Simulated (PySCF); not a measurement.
## Finite-field polarisability of I⁺ (iodine, charge +1)

[Kr] 4d10 5s2 5p4, high-spin 3P determinant. Computed with PySCF 2.14 in def2-QZVPPD with the def2 core potential (28 electrons), with a scalar-relativistic core potential. Frozen: 4s2 4p6 4d10. Energy changes in a uniform field (μhartree):

| axis | F (au) | HF | MP2 | CCSD | CCSD(T) |
| --- | --- | --- | --- | --- | --- |
| x | 0.0032 | -100.725 | -100.754 | -100.579 | -100.672 |
| x | 0.0064 | -402.953 | -403.073 | -402.373 | -402.745 |
| y | 0.0031 | -100.166 | -100.449 | -100.080 | -100.267 |
| y | 0.0062 | -400.782 | -401.915 | -400.440 | -401.188 |

By symmetry the remaining axis equals x.

Question: Derive α along x at CCSD(T) from the two fields.

Answer: With ΔE = −αF²/2 − γF⁴/24, α = −(16 ΔE(F) − ΔE(2F))/(6F²) = 19.66 bohr³.

Question: And the mean polarisability at each level?

Answer: The components xx, yy, zz at CCSD(T) are 19.66, 20.87, 19.66, the third axis being equal by symmetry to one of the two computed. Means: HF 20.06, MP2 20.09, CCSD 20.04, CCSD(T) 20.06 bohr³.
